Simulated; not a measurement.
Initial-state core-level shifts of the lawrencium ion Lr+ when its valence configuration changes from [Rn] 5f14 7s2. All-electron calculation, scalar-relativistic Kohn-Sham, PBE, spin-polarised, spherical densities, point nucleus; open shells are filled with parallel spins first (spin-orbit coupling, left out, can overturn this in heavy ions). Program: a radial shooting solver on a logarithmic mesh with Libxc functionals. Shifts are changes of the shell-averaged eigenvalues in eV (positive: less bound).

valence                2s       4p       5s      6s
5f13 7s2 7p1      -10.071  -10.336  -10.218  -7.952
5f13 6d1 7s2       -6.607   -6.910   -6.790  -4.458
5f13.5 6d0.5 7s2   -3.301   -3.449   -3.397  -2.275
5f14 7s1 7p1       -1.828   -1.823   -1.826  -1.854
5f13 7s1.5 7p1.5  -10.905  -11.170  -11.052  -8.787
5f13.5 7s2 7p0.5   -4.986   -5.117   -5.068  -3.993
5f14 7p2           -3.660   -3.649   -3.653  -3.709
5f14 6d1 7s1       +1.236   +1.217   +1.224  +1.315
5f14 6d0.5 7s1.5   +0.621   +0.611   +0.615  +0.660

Time and hardware: 10 timed runs behind this took 0.58 to 1.2 s of wall time each (median 0.88 s), on one thread (processor not recorded).
